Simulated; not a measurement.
Consider the isomerisation: `C=N[CH](F)[GeH3]` → `C[N](C)[Ge][F]`.

Isolated molecules relaxed with PBE0-D4/def2-TZVP; ΔE leaves out vibrations. CCSD(T)/CBS adds triple-zeta CCSD(T) − MP2 to the extrapolated MP2 energy (def2 sets, frozen cores). DFT in def2-TZVPP. B3LYP here is the variant with VWN-RPA as its local correlation; programs differ in this. For Ge outer-core shells are correlated without core-valence functions, which leaves a few kJ/mol of doubt a bond. Scalar relativity is left out up to krypton. One conformer a species, not always the lowest.

```json
{"level": "r2SCAN-D4", "ΔE (kJ/mol)": "-265.9", "difference from CCSD(T)/CBS": "7.0"}
{"level": "PBE0-D4", "ΔE (kJ/mol)": "-267.4", "difference from CCSD(T)/CBS": "5.5"}
{"level": "B3LYP-D4", "ΔE (kJ/mol)": "-277.2", "difference from CCSD(T)/CBS": "-4.3"}
{"level": "B2PLYP", "ΔE (kJ/mol)": "-274.4", "difference from CCSD(T)/CBS": "-1.5"}
{"level": "PBE0", "ΔE (kJ/mol)": "-265.8", "difference from CCSD(T)/CBS": "7.1"}
{"level": "B3LYP", "ΔE (kJ/mol)": "-273.9", "difference from CCSD(T)/CBS": "-1.0"}
{"level": "MP2/def2-TZVPP", "ΔE (kJ/mol)": "-273.0", "difference from CCSD(T)/CBS": "-0.1"}
{"level": "SCS-MP2/def2-QZVPP", "ΔE (kJ/mol)": "-275.4", "difference from CCSD(T)/CBS": "-2.5"}
{"level": "HF/CBS(def2)", "ΔE (kJ/mol)": "-252.9", "difference from CCSD(T)/CBS": "20.0"}
{"level": "MP2/CBS(def2)", "ΔE (kJ/mol)": "-288.8", "difference from CCSD(T)/CBS": "-15.9"}
{"level": "CCSD(T)/CBS", "ΔE (kJ/mol)": "-272.9", "difference from CCSD(T)/CBS": "0"}
```

Largest T1 diagnostic among the species: 0.015.

In def2-TZVPP, CCSD(T) changes the Hartree–Fock value by −7.2 kJ/mol (the triples alone add +0.2 kJ/mol) and MP2 changes it by −23.1 kJ/mol. The D4 term adds −3.3 kJ/mol with B3LYP and −1.6 kJ/mol with PBE0; it sums over pairs of atoms, weighted by their polarisabilities, and B3LYP, whose exchange is more repulsive, gets the larger term.

CCSD(T)/CBS has its own doubt, a few kJ/mol and more with outer-core shells, so smaller differences from it don't rank the levels.

Wall times of runs on species here (11 atoms): PBE0-D4/def2-TZVPP single point (2 runs), 1.7 to 2.7 s each; r2SCAN-D4/def2-TZVPP single point (2 runs), 2.2 to 3.6 s each; B3LYP-D4/def2-TZVPP single point (2 runs), 2.7 to 3.9 s each; PBE0-D4/def2-TZVP relaxation (2 runs), 20 to 31 s each; CCSD(T)/def2-TZVPP single point (2 runs), 64 to 88 s each; PBE0-D4/def2-TZVP vibrational analysis, 1.9 min. They ran on 4 threads of Intel Xeon 6975P-C. The hosts were shared, and the program was a development build.
